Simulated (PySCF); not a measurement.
This PySCF input asks for the NMR shieldings of `InChI=1S/C5H10F2Si/c6-5(7)4-1-2-8-3-4/h4-5H,1-3,8H2/t4-/m0/s1`; the geometry comes from GFN2-xTB.

```python
import basis_set_exchange as bse
import numpy as np
from pyscf import gto, dft
from pyscf.prop import nmr

atoms = """
F     2.615812   -0.377248    1.538470
C     2.114732    0.157472    0.395732
F     2.674502    1.390976    0.290984
C     0.598073    0.239567    0.446664
C     0.029514    0.878155   -0.822223
C    -1.495911    0.782985   -0.746731
Si   -1.839044   -0.917008    0.049208
C    -0.026990   -1.148382    0.602672
H     2.489327   -0.448052   -0.445018
H     0.332473    0.859701    1.309258
H     0.390199    0.320216   -1.690195
H     0.367433    1.911053   -0.923283
H    -1.879570    1.586266   -0.117254
H    -1.938862    0.917770   -1.730981
H    -2.255425   -1.939895   -0.912146
H    -2.770821   -0.839662    1.175305
H     0.095802   -1.514961    1.619264
H     0.489998   -1.852638   -0.051381
"""
names = dict.fromkeys(["F", "C", "Si", "H"], "pcSseg-1")
basis = {el: gto.basis.parse(bse.get_basis(n, elements=[el], fmt="nwchem")) for el, n in names.items()}
mol = gto.M(atom=atoms, basis=basis, charge=0, verbose=0)
mf = dft.RKS(mol, xc="PBE0")
mf.grids.level = 2
mf.grids.alignment = dft.numint.BLKSIZE   # the property module wants whole blocks of grid points
mf.conv_tol = 1e-9
mf.kernel()

calc = nmr.RKS(mf)   # GIAO
C = mf.mo_coeff
Co = C[:, mf.mo_occ > 0]
resp = mf.gen_response(singlet=True, hermi=2)
def vind(x):   # induced exchange potential for any number of trial vectors
    d = np.einsum("pi,xij,qj->xpq", C, 2 * x.reshape(-1, C.shape[1], Co.shape[1]), Co, optimize=True)
    return np.einsum("xpq,pi,qj->xij", resp(d - d.transpose(0, 2, 1)), C, Co, optimize=True).ravel()
mo1, _ = nmr.rhf.solve_mo1(calc, with_cphf=vind)
sigma = calc.kernel(mo1)
for i, s in enumerate(sigma):   # ppm
    print("%2d %-2s %9.2f" % (i, mol.atom_pure_symbol(i), np.trace(s) / 3))
```

Q: Give the expected output.

A: 
```
 0 F     306.73
 1 C      58.01
 2 F     303.86
 3 C     136.94
 4 C     154.30
 5 C     177.46
 6 Si    379.13
 7 C     175.34
 8 H      25.99
 9 H      29.86
10 H      30.82
11 H      29.42
12 H      30.80
13 H      30.62
14 H      27.45
15 H      27.40
16 H      30.46
17 H      31.35
```

These numbers come from an equivalent density-fitted implementation of the same equations, which agrees with the script to about 0.01 ppm for H and up to a few tenths of a ppm for heavy atoms, so last digits may differ.

Q: Turn these shieldings into chemical shifts. Shifts are taken against calculated references (same method and geometry level): 19F (σ = 170.95 ppm) vs CFCl3; TMS for 13C (σ = 186.93 ppm) and 29Si (σ = 349.16 ppm) and 1H (σ = 31.72 ppm).

A: Averaging equivalent atoms: F 2: -132.9; F 0: -135.8; C 1: 128.9; C 3: 50.0; C 4: 32.6; C 7: 11.6; C 5: 9.5; Si 6: -30.0; H 8: 5.73; H 15: 4.31; H 14: 4.27; H 11: 2.30; H 9: 1.86; H 16: 1.25; H 13: 1.10; H 12: 0.92; H 10: 0.89; H 17: 0.36 ppm. Unscaled 19F shifts against computed CFCl3 carry errors that often reach 10 to 50 ppm.

Size and cost of the density-fitted run: 193 basis functions, roughly 90 core-seconds.
